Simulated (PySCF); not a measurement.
Someone meant to run CCSD/STO-3G in PySCF on C$_{6}$H$_{12}$, charge +1, doublet, at a GFN2-xTB geometry (a state made from the parent by changing its charge; the spin is typed, not shown lowest).

The PySCF input:
```python
from pyscf import gto, scf, cc

mol = gto.M(
    atom='''
C    -0.67842356    1.14566580   -0.71500841
C     0.72752875    1.22303846   -0.09487871
C     1.41426761   -0.10742425   -0.14976745
C     0.67842356   -1.14566580    0.71500841
C    -0.72752875   -1.22303846    0.09487871
C    -1.41426761    0.10742425    0.14976745
H    -0.62464672    0.81515136   -1.75139328
H    -1.17730116    2.11212942   -0.67533345
H     1.26233163    1.96163156   -0.70888014
H     0.67697377    1.60144391    0.92725319
H     1.51121961   -0.46166252   -1.17719904
H     2.42054828   -0.04330111    0.28820410
H     1.17730116   -2.11212942    0.67533345
H     0.62464672   -0.81515136    1.75139328
H    -1.26233163   -1.96163156    0.70888014
H    -0.67697377   -1.60144391   -0.92725319
H    -1.51121961    0.46166252    1.17719904
H    -2.42054828    0.04330111   -0.28820410
''',
    basis='sto-3g',
    charge=1,
    spin=1,
    verbose=4,
)

mf = scf.UHF(mol)
mf.kernel()

mycc = cc.CCSD(mf, frozen=12)
mycc.kernel()
print('E(CCSD) = %.10f' % mycc.e_tot)
```

What the program printed (banner, timings and long lists left out):

```
PySCF version 2.14.0

[INPUT] verbose = 4
[INPUT] num. atoms = 18
[INPUT] num. electrons = 47
[INPUT] charge = 1
[INPUT] spin (= nelec alpha-beta = 2S) = 1
[INPUT] symmetry False subgroup None
[INPUT] Mole.unit = angstrom
[INPUT] Symbol           X                Y                Z      unit          X                Y                Z       unit  Magmom
[...]
nuclear repulsion = 258.533337059729
number of shells = 30
number of NR pGTOs = 126
number of NR cGTOs = 42
basis = sto-3g
ecp = {}

******** <class 'pyscf.scf.uhf.UHF'> ********
method = UHF
initial guess = minao
damping factor = 0
level_shift factor = 0
DIIS = <class 'pyscf.scf.diis.CDIIS'>
diis_start_cycle = 1
diis_space = 8
diis_damp = 0
SCF conv_tol = 1e-09
SCF conv_tol_grad = None
SCF max_cycles = 50
direct_scf = True
direct_scf_tol = 1e-13
number electrons alpha = 24  beta = 23
Set gradient conv threshold to 3.16228e-05
init E= -232.821851457316

cycle= 1 E= -231.0927269406  delta_E= 1.73  |g|= 0.224  |ddm|= 3.44
cycle= 2 E= -231.134817185389  delta_E= -0.0421  |g|= 0.0598  |ddm|= 0.396
cycle= 3 E= -231.137759749343  delta_E= -0.00294  |g|= 0.0169  |ddm|= 0.104
cycle= 4 E= -231.138082026988  delta_E= -0.000322  |g|= 0.0046  |ddm|= 0.0344
cycle= 5 E= -231.138124667533  delta_E= -4.26e-05  |g|= 0.00158  |ddm|= 0.0131
cycle= 6 E= -231.138129709974  delta_E= -5.04e-06  |g|= 0.000661  |ddm|= 0.0049
cycle= 7 E= -231.138130545981  delta_E= -8.36e-07  |g|= 0.000255  |ddm|= 0.00209
cycle= 8 E= -231.138130685503  delta_E= -1.4e-07  |g|= 6.75e-05  |ddm|= 0.00099
cycle= 9 E= -231.138130695846  delta_E= -1.03e-08  |g|= 1.68e-05  |ddm|= 0.000238
cycle= 10 E= -231.138130696442  delta_E= -5.96e-10  |g|= 3.68e-06  |ddm|= 5.74e-05
Extra cycle  E= -231.138130696458  delta_E= -1.56e-11  |g|= 1.99e-06  |ddm|= 5.91e-06
converged SCF energy = -231.138130696458  <S^2> = 0.75881279  2S+1 = 2.0087935

******** <class 'pyscf.cc.uccsd.UCCSD'> ********
CC2 = 0
CCSD nocc = (np.int64(12), np.int64(11)), nmo = (30, 30)
frozen orbitals 12
max_cycle = 50
direct = 0
conv_tol = 1e-07
conv_tol_normt = 1e-06
diis_space = 6
diis_start_cycle = 0
diis_start_energy_diff = 1e+09
Init t2, MP2 energy = -0.182984682594038
Init E_corr(UCCSD) = -0.18298468259623
cycle = 1  E_corr(UCCSD) = -0.216553973459792  dE = -0.0335692909  norm(t1,t2) = 0.0641454
cycle = 2  E_corr(UCCSD) = -0.224890650617416  dE = -0.00833667716  norm(t1,t2) = 0.0196518
cycle = 3  E_corr(UCCSD) = -0.228462162970591  dE = -0.00357151235  norm(t1,t2) = 0.00723662
cycle = 4  E_corr(UCCSD) = -0.228421201324105  dE = 4.09616465e-05  norm(t1,t2) = 0.00141811
cycle = 5  E_corr(UCCSD) = -0.228402625324808  dE = 1.85759993e-05  norm(t1,t2) = 0.000540053
cycle = 6  E_corr(UCCSD) = -0.228406386535671  dE = -3.76121086e-06  norm(t1,t2) = 0.000182207
cycle = 7  E_corr(UCCSD) = -0.228405453069207  dE = 9.33466463e-07  norm(t1,t2) = 4.84537e-05
cycle = 8  E_corr(UCCSD) = -0.22840552515426  dE = -7.20850533e-08  norm(t1,t2) = 1.04245e-05
cycle = 9  E_corr(UCCSD) = -0.228405611721806  dE = -8.65675456e-08  norm(t1,t2) = 3.14676e-06
cycle = 10  E_corr(UCCSD) = -0.228405592882517  dE = 1.8839289e-08  norm(t1,t2) = 9.28352e-07
UCCSD converged
E(UCCSD) = -231.3665362893403  E_corr = -0.2284055928825169
E(CCSD) = -231.3665362893
```

Question: Why isn't this the intended calculation, and what should change?

Answer: `frozen` counts orbitals, not electrons. The input gives the number of core electrons, 12, so valence orbitals are frozen along with the six carbon 1s orbitals. The run ends without an error, but with the wrong result: -231.36654 Eh against -231.55449 Eh for the correct input (117.9 kcal/mol). Mend: give the number of core orbitals, or none as in the mended run.
```diff
-mycc = cc.CCSD(mf, frozen=12)
+mycc = cc.CCSD(mf)
 mycc.kernel()
```
